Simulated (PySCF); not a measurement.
**Bond energies at HF/def2-SVP beside a composite method**

PySCF, lowest determinants of a PBE0 search. The composite is CCSD(T) extrapolated to the basis-set limit from two correlation-consistent sets, with core-valence (CV) and scalar-relativistic (SR) terms as its label shows; it has no spin–orbit coupling and nothing beyond (T).

```csv
species,state (unpaired electrons),De HF (eV),De composite (eV),composite,dissociates to
BS,doublet (σ ↑),4.29,5.84,CCSD(T)/CBS(TQ)+CV+SR,B + S
SrH,doublet (σ ↑),1.36,1.74,CCSD(T)/CBS(DT),Sr + H
ZnI,doublet (σ ↑),1.19,1.22,CCSD(T)/CBS(DT),Zn + I
InO⁺,triplet (π ↑↑),0.15,0.19,CCSD(T)/CBS(DT),In⁺ + O
RbCl,singlet (closed shell),3.10,4.32,CCSD(T)/CBS(DT)+CV,Rb + Cl
RbH,singlet (closed shell),0.70,1.79,CCSD(T)/CBS(TQ),Rb + H
SbC,doublet (σ ↑),-0.31,3.57,CCSD(T)/CBS(DT),Sb + C
AtO,doublet (π ↑),-0.48,2.22,CCSD(T)/CBS(TQ),At + O
```

Q: Does HF bind more or less than the composite, by how much on average, and where is the difference largest?

A: HF/def2-SVP binds less on average, method and basis taken together: the mean signed difference is -1.36 eV and the mean absolute one 1.36 eV; it is largest for SbC (-3.88 eV).

The molecules are drawn from runs that passed checks on state, spin purity and fit, so the hardest cases are missing and the errors look smaller than over all diatomics.

Correlated steps freeze the inner cores (5 to 19 orbitals); shallow outer-core shells are correlated. UHF and ROHF references stand side by side, which adds small steps between rows. Weak bonds: InO⁺. Basis-set superposition, not corrected here, can be much of De in a small basis, most of all at correlated wavefunction levels. These are scalar-relativistic numbers at best; spin–orbit coupling would shift them, the dissociation energy most. For an ion De counts to the pair picked by the measured ionisation energies or electron affinities, which need not be the lowest pair at this level. Where the molecule has an RHF reference, its open-shell atoms are computed with UHF. The CCSD T1 diagnostic is raised in AtO, a sign that a single reference may not be enough there. UHF is strongly spin-contaminated for SbC, so the ROHF reference used there is far from stable. A negative De means that the minimum lies above the separated atoms at that level. States were picked by a PBE0 search and need not be the measured ground states.
